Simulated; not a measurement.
Z-matrix (Å, degrees):
```
Si
O 1 1.6651
Si 2 1.6586 1 147.45
O 3 1.6609 2 109.99 1 60.18
Si 4 1.6602 3 147.99 2 -61.33
O 5 1.6602 4 109.95 3 60.99
O 5 1.6607 6 109.83 4 120.98
Si 7 1.6604 5 147.62 6 -60.58
O 8 1.6604 7 109.87 5 60.18
O 8 1.6605 7 109.83 5 -60.77
Si 9 1.6608 8 147.74 7 -60.34
O 11 1.6603 9 109.85 8 -60.55
O 11 1.6603 12 109.91 9 -120.99
Si 10 1.6608 8 147.53 7 60.68
O 14 1.6602 10 109.85 8 -60.52
O 14 1.6603 15 109.93 3 -60.58
Si 12 1.6611 11 147.51 13 -60.69
O 17 1.6574 12 110.01 11 60.42
Si 13 1.6612 11 147.34 12 60.36
O 19 1.6570 13 110.00 11 -59.89
H 8 1.4800 7 109.09 5 179.72
H 5 1.4801 6 109.06 19 -179.03
H 11 1.4801 12 109.07 17 179.78
H 14 1.4801 15 109.09 3 179.86
H 3 1.4805 2 109.10 1 179.70
H 19 1.4806 20 109.22 1 179.71
H 17 1.4807 18 109.19 1 -179.80
C 1 1.8564 2 110.66 3 -179.53
H 28 1.1112 1 108.28 2 55.63
H 28 1.1120 29 106.14 1 115.65
C 28 1.5447 29 110.36 30 120.05
H 31 1.1105 28 109.72 29 64.00
H 31 1.1135 32 106.35 28 -117.16
C 31 1.5029 32 109.82 33 -118.34
C 34 1.3438 31 125.37 32 -3.87
H 35 1.1016 34 121.68 31 -179.40
H 35 1.1034 36 117.03 34 179.80
H 34 1.1068 35 118.96 36 -0.51
```
Charge 0, spin multiplicity 1.

**Question.** What LUMO, HOMO–LUMO gap and HOMO does PBE0-D3(BJ)/def2-SVP // PBE-D3(BJ)/def2-SVP give?

**Answer.** 
```json
{
 "LUMO": "0.30 eV",
 "HOMO–LUMO gap": "7.72 eV",
 "HOMO": "-7.41 eV"
}
```
